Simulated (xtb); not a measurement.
CH7Si2, charge +1, singlet, from a rough starting geometry (a state made from the parent by changing its charge); GFN2-xTB (xtb 6.7.1).

Here is a job for xtb.
```
$ xtb mol.xyz --gfn 2 --chrg 1 --opt vtight --json

# file mol.xyz
10

Si     1.71862633     0.39033308    -0.13142507
C      0.18439693    -0.70971328    -0.25175335
Si    -1.58867478     0.15004576     0.29975423
H      3.10088478    -0.17997532    -0.00967763
H      1.66138651     1.85217144    -0.09592200
H      0.07120899    -0.84872589    -1.30307378
H      0.32571242    -1.55921083     0.15328647
H     -2.53684191    -0.80594439     0.00334089
H     -1.65164684     1.43074643    -0.38683813
H     -1.33289736     0.30316115     1.75896488
```

Write the output that xtb gives for this input, abridged.


```
   ID    Z sym.   atoms
    1   14 Si     1, 3
    2    6 C      2
    3    1 H      4-10

           -------------------------------------------------
          |                Calculation Setup                |
           -------------------------------------------------

           -------------------------------------------------
          |                 G F N 2 - x T B                 |
           -------------------------------------------------

          ...................................................
          :                      SETUP                      :
          :.................................................:
          :  # basis functions                  31          :
          :  # atomic orbitals                  29          :
          :  # shells                           15          :
          :  # electrons                        18          :
          :  max. iterations                   250          :
          :  Hamiltonian                  GFN2-xTB          :
          :  restarted?                      false          :
          :  GBSA solvation                  false          :
          :  PC potential                    false          :
          :  electronic temp.          300.0000000     K    :
          :  accuracy                    1.0000000          :
          :  -> integral cutoff          0.2500000E+02      :
          :  -> integral neglect         0.1000000E-07      :
          :  -> SCF convergence          0.1000000E-05 Eh   :
          :  -> wf. convergence          0.1000000E-03 e    :
          :  Broyden damping             0.4000000          :
          :  net charge                          1          :
          :  unpaired electrons                  0          :
          ...................................................

 iter      E             dE          RMSdq      gap      omega  full diag
   1     -8.6873616 -0.868736E+01  0.113E+01    4.35       0.0  T
   2     -8.8183565 -0.130995E+00  0.984E+00    2.20       1.0  T
   3     -8.8332092 -0.148526E-01  0.602E+00    2.90       1.0  T
   4     -8.8271480  0.606114E-02  0.211E+00    1.97       1.0  T
   5     -8.8331198 -0.597181E-02  0.901E-01    3.16       1.0  T
   6     -8.8389982 -0.587835E-02  0.592E-01    2.60       1.0  T
   7     -8.8390502 -0.520243E-04  0.271E-01    2.66       1.0  T
   8     -8.8392199 -0.169692E-03  0.920E-02    2.78       1.0  T
   9     -8.8392588 -0.389376E-04  0.208E-02    2.75       1.5  T
[...]
 * total energy  :    -8.7265403 Eh     change       -0.3368422E-06 Eh
 * total energy  :    -8.7265406 Eh     change       -0.2921926E-06 Eh
 * total energy  :    -8.7265408 Eh     change       -0.2563474E-06 Eh
 * total energy  :    -8.7265411 Eh     change       -0.2238659E-06 Eh
 * total energy  :    -8.7265413 Eh     change       -0.1994615E-06 Eh
 * total energy  :    -8.7265414 Eh     change       -0.1784099E-06 Eh
 * total energy  :    -8.7265416 Eh     change       -0.1608435E-06 Eh
 * total energy  :    -8.7265418 Eh     change       -0.1449070E-06 Eh
 * total energy  :    -8.7265419 Eh     change       -0.1306668E-06 Eh
 * total energy  :    -8.7265420 Eh     change       -0.1177806E-06 Eh
 * total energy  :    -8.7265421 Eh     change       -0.1065653E-06 Eh
 * total energy  :    -8.7265422 Eh     change       -0.9375842E-07 Eh
   *** GEOMETRY OPTIMIZATION CONVERGED AFTER 68 ITERATIONS ***
         :: total energy              -8.726542204405 Eh    ::
[...]
     4   1 H        0.920     0.046     2.371     2.408
     5   1 H        0.920     0.046     2.372     2.408
     6   1 H        0.924     0.117     1.640     2.002
     7   1 H        0.924     0.117     1.639     2.002
     8   1 H        0.920    -0.014     3.305     2.843
     9   1 H        0.919    -0.049     4.058     3.150
    10   1 H        0.919    -0.050     4.088     3.162

 Mol. C6AA /au·bohr⁶  :       1541.036839
 Mol. C8AA /au·bohr⁸  :      67615.160419
 Mol. α(0) /au        :         73.269324

Wiberg/Mayer (AO) data.
largest (>0.10) Wiberg bond orders for each atom

 ---------------------------------------------------------------------------
     #   Z sym  total        # sym  WBO       # sym  WBO       # sym  WBO
 ---------------------------------------------------------------------------
     1  14 Si   3.278 --     2 C    1.249     5 H    0.902     4 H    0.902
     2   6 C    3.949 --     1 Si   1.249     6 H    0.922     7 H    0.922
                             3 Si   0.696
     3  14 Si   3.463 --    10 H    0.899     9 H    0.899     8 H    0.897
                             2 C    0.696
     4   1 H    0.998 --     1 Si   0.902
     5   1 H    0.998 --     1 Si   0.902
     6   1 H    0.986 --     2 C    0.922
     7   1 H    0.986 --     2 C    0.922
     8   1 H    1.000 --     3 Si   0.897
     9   1 H    0.998 --     3 Si   0.899
    10   1 H    0.998 --     3 Si   0.899
 ---------------------------------------------------------------------------

Topologies differ in total number of bonds
Writing topology from bond orders to xtbtopo.mol

molecular dipole:
                 x           y           z       tot (Debye)
 q only:        1.126       0.324      -0.053
   full:        1.517       0.363      -0.122       3.976
molecular quadrupole (traceless):
                xx          xy          yy          xz          yz          zz
 q only:        9.451       3.034      -4.390      -1.562      -0.077      -5.062
  q+dip:        9.646       5.243      -4.170       0.130      -0.955      -5.476
   full:        9.995       2.312      -4.666      -2.496       0.685      -5.328

optimized geometry written to: xtbopt.xyz

           -------------------------------------------------
          | TOTAL ENERGY               -8.726542204405 Eh   |
          | GRADIENT NORM               0.000024863254 Eh/α |
          | HOMO-LUMO GAP               3.104321696741 eV   |
           -------------------------------------------------
```
